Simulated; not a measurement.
The numbers below are computed, except where a source is named.
All-electron atom: Al2+ in [Ne] 3s1. Level of theory: Dirac Kohn-Sham, SOGGA, spin-unpolarised, spherical densities, finite nucleus; Fermi nuclear charge, rms radius 3.061 fm (a radial shooting solver on a logarithmic mesh with Libxc functionals).

Radial electron density D(r) = 4 pi r^2 rho(r):

```
   r/bohr * D(r) (the largest magnitude, 14.5, reaches the edge; | marks zero)
 0.008923 |   *
  0.01134 |     *
  0.01442 |         *
  0.01833 |             *
   0.0233 |                   *
  0.02939 |                          *
  0.03736 |                                   *
   0.0475 |                                           *
  0.06038 |                                                  *
  0.07676 |                                                      *
  0.09758 |                                                    *
    0.124 |                                              *
   0.1577 |                                     *
   0.2005 |                                *
   0.2548 |                                 *
    0.324 |                                        *
   0.4118 |                                              *
   0.5236 |                                             *
   0.6656 |                                  *
   0.8461 |                    *
    1.076 |         *
    1.356 |   *
    1.724 |  *
    2.192 | *
    2.787 |*
    3.543 *
    4.504 *
    5.725 *
```

D(r) has 2 maxima, at r = 0.0805, 0.450 bohr, and minima at 0.215 bohr, inside which lie 2.20 electrons.

Time and hardware: the run behind this took 0.05 s on one thread of Arm Neoverse V2. The host was shared, so the time is rough.
